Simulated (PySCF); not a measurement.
Cartesian coordinates in Å; atom numbers follow the order of the lines, from 1:
```xyz
10

In   -0.0005    0.0059   -2.6744
N    -0.0107    0.0004   -0.2449
C    -0.0046   -0.0015    0.9078
C     0.0028   -0.0042    2.3560
H    -1.0286   -0.0389    2.7347
H     0.4921    0.9070    2.7286
H     0.5508   -0.8828    2.7249
H     1.7319    0.0048   -2.8320
H    -0.8689    1.5031   -2.8466
H    -0.8643   -1.4937   -2.8540
```

Geometry: PBE0-D3(BJ)/def2-SVP; GIAO shifts from PySCF 2.14.0 with density-fitted response routines, gas phase, scalar relativity only through the core potential, averaged over equivalent atoms.

At KT2/pcSseg-1 (def2-TZVP on In) (131 basis functions, 13 s wall time on 1 thread of an Arm Neoverse V1, shared host):
| atoms | δ (ppm) |
| --- | --- |
| N2 | 242.5 |
| C3 | 113.2 |
| C4 | 1.9 |
| H8/H9/H10 | 5.32 |
| H5/H6/H7 | 2.07 |

References, each an isolated molecule treated in the same way: NH3 for ¹⁵N (264.30 ppm); ¹³C (183.22 ppm), ¹H (31.18 ppm) against TMS.

Q: Estimate the result of repeating the calculation with PBE0/pcSseg-1 (def2-TZVP on In).

A: 
| atoms | δ at PBE0/pcSseg-1 (def2-TZVP on In) | change |
| --- | --- | --- |
| N2 | 261.5 | +19.0 |
| C3 | 124.3 | +11.1 |
| C4 | 1.4 | -0.5 |
| H8/H9/H10 | 5.07 | -0.25 |
| H5/H6/H7 | 2.06 | -0.01 |

Chemical shifts δ = σref − σ; NH3 for ¹⁵N (σ = 265.67 ppm); ¹³C (σ = 184.41 ppm), ¹H (σ = 31.27 ppm) against TMS, all at this level.

The largest change is at N2 (nitrogen bonded to C, In). Cost: 131 basis functions, 8.8 s wall time on 1 thread of an Arm Neoverse V1, shared host.

In is described by an effective core potential, so it has no shielding of its own here; spin–orbit effects on the atoms bonded to it, which can be large, are absent, and the values of these neighbours are rough. Experimental scales use liquid or dissolved standards, which lie at an offset from isolated NH3 (liquid NH3: subtract about 20 ppm). Unscaled 15N shifts of sp2 nitrogen come out 20 to 40 ppm too high even then.
